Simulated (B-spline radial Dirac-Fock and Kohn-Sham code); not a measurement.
# X-ray scattering factor of Nd³⁺

System: the Nd³⁺ ion in the configuration [Xe] 4f2 6p1 (not the ground configuration).

Calculated with a radial atomic solver, using configuration-average Dirac-Fock orbitals. f₀ is the Fourier transform of the spherical electron density, S the Waller-Hartree incoherent function, and s = sin θ/λ. The electron scattering factor follows from the Mott-Bethe formula f_e = 0.023934 Å⁻¹·(Z − f₀)/s².

| s (Å⁻¹) | f₀ | S | f_e (Å) |
| --- | --- | --- | --- |
| 0 | 57.000 | 0.000 | – |
| 0.05 | 56.119 | 1.086 | 37.152 |
| 0.1 | 53.889 | 3.222 | 14.626 |
| 0.15 | 51.030 | 5.472 | 9.541 |
| 0.2 | 47.963 | 7.800 | 7.203 |
| 0.25 | 44.860 | 10.087 | 5.798 |
| 0.3 | 41.862 | 12.261 | 4.824 |
| 0.35 | 39.087 | 14.291 | 4.086 |
| 0.4 | 36.594 | 16.143 | 3.501 |
| 0.45 | 34.373 | 17.803 | 3.029 |
| 0.5 | 32.383 | 19.287 | 2.644 |
| 0.6 | 28.917 | 21.898 | 2.067 |
| 0.7 | 25.954 | 24.263 | 1.663 |
| 0.8 | 23.423 | 26.491 | 1.368 |
| 0.9 | 21.308 | 28.589 | 1.143 |
| 1 | 19.581 | 30.544 | 0.967 |
| 1.1 | 18.180 | 32.341 | 0.827 |
| 1.2 | 17.023 | 33.965 | 0.714 |
| 1.4 | 15.143 | 36.694 | 0.548 |
| 1.6 | 13.508 | 38.842 | 0.435 |
| 1.8 | 11.957 | 40.593 | 0.355 |
| 2 | 10.499 | 42.084 | 0.296 |
| 2.5 | 7.617 | 45.090 | 0.201 |
| 3 | 5.959 | 47.369 | 0.144 |
| 3.5 | 5.081 | 49.133 | 0.107 |
| 4 | 4.512 | 50.523 | 0.083 |
| 5 | 3.544 | 52.519 | 0.054 |
| 6 | 2.690 | 53.785 | 0.038 |

f₀ starts at the number of electrons, 57, and has fallen to half at s ≈ 0.61 Å⁻¹. The sum of ⟨r²⟩ over the electrons is 50.14 bohr². For an ion f_e diverges as s goes to zero, because of the net charge.
